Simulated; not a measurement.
All-electron atom: As VIII in [Ne] 3s2 3p(1/2: 1, 3/2: 4) 3d(3/2: 4, 5/2: 5) (not the ground configuration). Method: Dirac Kohn-Sham, relativistic LDA (MacDonald-Vosko exchange, VWN5 correlation), spin-unpolarised, spherical densities, finite nucleus; Fermi nuclear charge, rms radius 4.0968 fm; computed with a radial shooting solver on a logarithmic mesh with Libxc functionals.

Radial electron density D(r) = 4 pi r^2 rho(r):

r (bohr)  D(r) (e/bohr)
0.003055          2.736
0.003417          3.320
0.003821          4.017
0.004309          4.911
0.004819          5.902
0.005434          7.155
0.006078          8.523
0.006853          10.22
0.007665          12.05
0.008573          14.10
0.009666          16.57
0.01081           19.11
0.01219           22.04
0.01363           24.92
0.01537           28.09
0.0172            31.02
0.01923           33.80
0.02169           36.45
0.02426           38.46
0.02735           39.95
0.03059           40.62
0.03449           40.50
0.03858           39.64
0.04315           38.20
0.04865           36.31
0.05441           34.58
0.06135           33.23
0.06862           32.86
0.07737           33.71
0.08654           35.73
0.0968            38.68
0.1091            42.29
0.1221            45.28
0.1376            47.15
0.154             46.99
0.1736            44.49
0.1942            40.32
0.2172            35.18
0.2448            29.87
0.2739            26.25
0.3088            24.55
0.3454            24.96
0.3894            26.72
0.4356            28.42
0.4872            29.07
0.5493            27.84
0.6144            24.85
0.6927            20.23
0.7748            15.40
0.8736            10.51
0.9771            6.744
1.093             3.965
1.232             2.025
1.378            0.9746
1.554            0.3941
1.738            0.1492
1.96            0.04517
2.192           0.01259

D(r) has 3 maxima, at r = 0.0318, 0.144, 0.483 bohr, and minima at 0.0675, 0.316 bohr, inside which lie 2.10, 11.09 electrons.

The run behind this took 0.12 s of wall time on one thread (processor not recorded).
